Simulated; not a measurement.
The N5–H6 bond of AlH6N (SMILES N.[AlH3]) is stretched (multiplicity 1, the rest rigid).
Geometry at rest (charge 0, multiplicity 1):
```json
[
 {"atom": "Al", "x (Å)": "-0.6463", "y (Å)": "-0.1085", "z (Å)": "0.4767"},
 {"atom": "H", "x (Å)": "0.0671", "y (Å)": "-0.8154", "z (Å)": "1.7178"},
 {"atom": "H", "x (Å)": "-1.0928", "y (Å)": "1.4142", "z (Å)": "0.6527"},
 {"atom": "H", "x (Å)": "-1.5252", "y (Å)": "-1.0271", "z (Å)": "-0.4891"},
 {"atom": "N", "x (Å)": "1.0080", "y (Å)": "0.1692", "z (Å)": "-0.7435"},
 {"atom": "H", "x (Å)": "0.7469", "y (Å)": "0.6228", "z (Å)": "-1.6143"},
 {"atom": "H", "x (Å)": "1.4448", "y (Å)": "-0.7187", "z (Å)": "-0.9734"},
 {"atom": "H", "x (Å)": "1.7049", "y (Å)": "0.7502", "z (Å)": "-0.2863"}
]
```

Cores are frozen in the correlated methods.

Run with an electronic-structure code.

FIC-MRCISD+Q on CASSCF(2,2)/cc-pV(T+d)Z, total energies (hartree):

```csv
R (Å),CASSCF,MRCISD,weight c² of the reference
1.016,-299.925711,-300.247159,0.90239
1.778,-299.808025,-300.119135,0.90039
3.251,-299.751337,-300.052879,0.90152
```

Question: Add the Davidson correction (E_MRCISD − E_CASSCF)(1 − c²)/c² and give the energies above the first point at the three levels.

Answer: 
Corrections (hartree): -0.034771, -0.034419, -0.032940. Above the first point (kcal/mol):
- R = 1.778 Å: CASSCF 73.8, MRCISD 80.3, with the correction 80.6
- R = 3.251 Å: CASSCF 109.4, MRCISD 121.9, with the correction 123.1
